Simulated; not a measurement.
Cost against result

Saddle point of CH₉FOSi, singlet (CH₆Si ([CH3][SiH3]) + H₂O + HF → SiH₃F ([F][SiH3]) + CH₄ + H₂O; bonds formed: Si1–F7, C2–H8, H6–O9; bonds broken: Si1–C2, H6–F7, H8–O9), PBE0-D4/def2-TZVP structure:

Si1  (-0.096, 1.204, 0.018)
C2  (1.141, -0.399, -0.334)
H3  (0.472, 1.746, -1.281)
H4  (-1.526, 1.156, -0.420)
H5  (0.398, 2.270, 0.928)
H6  (-1.175, -0.872, 0.980)
F7  (-0.630, 0.313, 1.542)
H8  (-0.176, -0.956, -0.203)
O9  (-1.145, -1.555, 0.199)
H10  (1.402, -0.519, -1.384)
H11  (1.357, -1.315, 0.231)
H12  (1.877, 0.296, 0.095)
H13  (-1.899, -1.369, -0.372)
(Å)

Barriers are electronic and count from the start structure reached by relaxing down the imaginary mode.

Program: an electronic-structure code. Basis: as named in each row. Cores are frozen in the correlated methods. B3LYP uses VWN-RPA correlation. Extrapolation: Hartree–Fock as exp(−7.88 √X), correlation as X^−2.97.

Times are rough, for one single point on 8 threads of a shared host (Arm Neoverse V2).

The estimate by CCSD(T) at an estimated basis limit (MP2 extrapolated from triple and quadruple zeta, plus CCSD(T) − MP2 in triple zeta) is 47.71 kcal/mol.

```csv
method,basis,time (s),barrier (kcal/mol),method less estimate
HF,STO-3G,under 1,99.13,51.42
PBE-D4,STO-3G,under 1,24.62,-23.10
SPW92,def2-SVP,under 1,18.95,-28.76
B3LYP-D4,6-31G,under 1,46.80,-0.91
PBE-D4,def2-SVP,under 1,32.38,-15.34
PBE0-D4,def2-SVP,under 1,38.48,-9.23
SPW92,def2-TZVPP,under 1,25.04,-22.67
PBE-D4,def2-TZVPP,1,38.27,-9.44
BLYP-D4,def2-TZVPP,1,43.76,-3.96
B3LYP-D4,def2-TZVPP,2,46.69,-1.02
BHLYP-D4,def2-TZVPP,2,51.67,3.95
PBE0-D4,def2-TZVPP,2,42.75,-4.96
CAM-B3LYP-D4,def2-TZVPP,2,45.97,-1.74
wB97M-V,def2-SVP,2,38.89,-8.82
r2SCAN-D4,def2-TZVPP,2,39.23,-8.48
r2SCAN0-D4,def2-TZVPP,3,43.01,-4.70
CCSD(T),def2-SVP,3,49.52,1.81
B2PLYP,def2-TZVPP,3,48.16,0.45
PBE-QIDH,def2-TZVPP,3,45.64,-2.07
RPA on PBE,def2-TZVPP,3,47.87,0.16
wB97X-V,def2-TZVPP,4,45.78,-1.93
wB97M-V,def2-TZVPP,5,44.09,-3.62
B97M-V,def2-TZVPP,5,44.60,-3.11
MP2,def2-QZVPP,14,45.83,-1.88
CCSD(T),def2-TZVPP,95,48.26,0.55
```

All methods are single points on the PBE0-D4 structures.

T1 diagnostic: at most 0.011.

Labels in which every atom is bracketed show which atoms are joined, not bond orders.
